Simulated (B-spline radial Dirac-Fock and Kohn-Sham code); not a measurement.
Form factor and incoherent scattering function of At⁴⁵⁺

System: astatine as At⁴⁵⁺ in the configuration [Kr] 4d4.

Calculated with a radial atomic solver, using configuration-average Dirac-Fock orbitals. f₀ is the Fourier transform of the spherical electron density, S the Waller-Hartree incoherent function, and s = sin θ/λ. The electron scattering factor follows from the Mott-Bethe formula f_e = 0.023934 Å⁻¹·(Z − f₀)/s².

| s (Å⁻¹) | f₀ | S | f_e (Å) |
| --- | --- | --- | --- |
| 0 | 40.000 | 0.000 | – |
| 0.08 | 39.898 | 0.091 | 168.666 |
| 0.1 | 39.841 | 0.141 | 108.083 |
| 0.12 | 39.772 | 0.203 | 75.173 |
| 0.15 | 39.644 | 0.316 | 48.246 |
| 0.18 | 39.490 | 0.452 | 33.619 |
| 0.22 | 39.242 | 0.670 | 22.628 |
| 0.28 | 38.784 | 1.068 | 14.109 |
| 0.34 | 38.229 | 1.543 | 9.683 |
| 0.42 | 37.352 | 2.282 | 6.465 |
| 0.51 | 36.202 | 3.227 | 4.490 |
| 0.63 | 34.456 | 4.614 | 3.048 |
| 0.77 | 32.215 | 6.323 | 2.131 |
| 0.95 | 29.211 | 8.521 | 1.479 |
| 1.16 | 25.822 | 10.951 | 1.053 |
| 1.43 | 22.020 | 13.780 | 0.737 |
| 1.76 | 18.449 | 16.784 | 0.514 |
| 2.16 | 15.422 | 19.786 | 0.357 |
| 2.65 | 12.734 | 22.664 | 0.246 |
| 3.25 | 10.038 | 25.439 | 0.170 |
| 4 | 7.455 | 28.218 | 0.116 |
| 4.91 | 5.656 | 30.813 | 0.079 |
| 6.03 | 4.637 | 33.124 | 0.053 |

f₀ starts at the number of electrons, 40, and has fallen to half at s ≈ 1.62 Å⁻¹. The sum of ⟨r²⟩ over the electrons is 2.161 bohr². For an ion f_e diverges as s goes to zero, because of the net charge.
